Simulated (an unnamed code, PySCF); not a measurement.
Al(H)2(F)(OMe2) (C2H8AlFO), SMILES COC.[F][AlH2] (of its parts, which are bonded in the computed structure), neutral, multiplicity 1. Atoms are numbered in the order given.

```xyz
13

Al     0.2887    -1.2189    -0.0472
H      1.6552    -1.5559     0.6961
H      0.1411    -1.4181    -1.6242
F     -1.1482    -1.4525     0.8262
C      1.3777     1.4915    -0.4194
O      0.2796     0.7501     0.1036
C     -0.9785     1.4315     0.0991
H      1.4973     2.4242     0.1536
H      2.2738     0.8678    -0.2993
H      1.2149     1.7182    -1.4860
H     -1.2684     1.6804    -0.9352
H     -0.8963     2.3478     0.7040
H     -1.7009     0.7366     0.5433
```
Charge 0, spin multiplicity 1.

The structure is a stationary point at ωB97X-D3(BJ)/def2-SVP. The structure was generated by enumeration; whether it is a known compound was not checked.

Two levels are set side by side: PBE-D3(BJ)/def2-SVP (unnamed code) and ωB97X-D3(BJ)/def2-SVP (PySCF). Each level has its own optimised geometry; the coordinates shown are those of the second. Frequencies come from the Hessian of PySCF at each geometry. Differences are taken from unrounded values.

| quantity | ωB97X-D3(BJ) |
|---|---|
| mean bond length (Å) | 1.360 |
| bond Al1–F4 (Å) | 1.698 |
| bond Al1–O6 (Å) | 1.975 |
| bond C5–O6 (Å) | 1.424 |
| bond O6–C7 (Å) | 1.431 |
| bond Al1–H2 (Å) | 1.592 |
| bond Al1–H3 (Å) | 1.596 |
| bond C5–H8 (Å) | 1.101 |
| bond C5–H9 (Å) | 1.098 |
| bond C5–H10 (Å) | 1.103 |
| bond C7–H11 (Å) | 1.103 |
| bond C7–H12 (Å) | 1.101 |
| bond C7–H13 (Å) | 1.096 |
| highest harmonic wavenumber (cm⁻¹) | 3230 |
| mean harmonic wavenumber (cm⁻¹) | 1328 |
| zero-point energy (kcal/mol) | 62.65 |

### Question
What does PBE-D3(BJ) give, and how far is it from ωB97X-D3(BJ)? (Estimate from the structure and the level; the computed values follow.)

### Answer

| quantity | PBE-D3(BJ) | PBE-D3(BJ) minus ωB97X-D3(BJ) |
|---|---|---|
| mean bond length (Å) | 1.370 | 0.011 |
| bond Al1–F4 (Å) | 1.708 | 0.011 |
| bond Al1–O6 (Å) | 2.004 | 0.029 |
| bond C5–O6 (Å) | 1.430 | 0.006 |
| bond O6–C7 (Å) | 1.437 | 0.007 |
| bond Al1–H2 (Å) | 1.604 | 0.013 |
| bond Al1–H3 (Å) | 1.608 | 0.011 |
| bond C5–H8 (Å) | 1.110 | 0.008 |
| bond C5–H9 (Å) | 1.106 | 0.008 |
| bond C5–H10 (Å) | 1.111 | 0.009 |
| bond C7–H11 (Å) | 1.111 | 0.009 |
| bond C7–H12 (Å) | 1.109 | 0.008 |
| bond C7–H13 (Å) | 1.105 | 0.009 |
| highest harmonic wavenumber (cm⁻¹) | 3115 | -115 |
| mean harmonic wavenumber (cm⁻¹) | 1275 | -53 |
| zero-point energy (kcal/mol) | 60.13 | -2.52 |

Exact exchange shortens and stiffens bonds; PBE has none. Differences between two approximate levels are no errors against the true value.
